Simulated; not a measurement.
Species: neutral nitrogen. Configuration: [He] 2s2 2p3.

Calculated with a radial shooting solver on a logarithmic mesh with Libxc functionals: non-relativistic Kohn-Sham, exchange-only B88, spin-polarised, spherical densities, point nucleus; open shells are filled with parallel spins first.

Energy parts (Ry):
part                  energy
total             -108.80181
kinetic            108.80181
electron-nucleus  -256.53710
Hartree             52.07080
exchange           -13.13731

Orbitals (lengths in bohr, moments of r in powers of bohr; r(90%) holds 90 % of the orbital's charge):
| orbital | occ. | eigenvalue (Ry) | <r^2> | r(90%) | <1/r> | <r^4> |
|---|---|---|---|---|---|---|
| 1s up | 1 | -28.19597 | 0.07185 | 0.413 | 6.625 | 0.01362 |
| 1s down | 1 | -28.07157 | 0.07107 | 0.411 | 6.647 | 0.01327 |
| 2s up | 1 | -1.41086 | 2.071 | 2.09 | 1.116 | 8.505 |
| 2s down | 1 | -1.00713 | 2.364 | 2.26 | 1.055 | 11.80 |
| 2p up | 3 | -0.56923 | 2.725 | 2.50 | 0.9604 | 19.36 |
| 2p down | 0 | -0.20173 | 4.593 | 3.31 | 0.8290 | 70.68 |

The highest occupied level is 2p up at -7.745 eV. The electron density at the nucleus is 207.4 e/bohr^3. Spin moment in Bohr magnetons: 3. The spin density at the nucleus is 0.0259 e/bohr^3 (1s -0.5916, 2s 0.6176), a Fermi contact field of 1.36 T. Summed over all electrons, <r^2> = 12.75 bohr^2, which gives a Langevin (diamagnetic) susceptibility term of -10.1 x 10^-6 cm^3/mol. The density falls to 0.001 e/bohr^3 at r = 3.44 bohr. Virial ratio -V/T = 2.00000.

Run time: the calculation behind this took 0.15 s of wall time on one thread (processor not recorded).
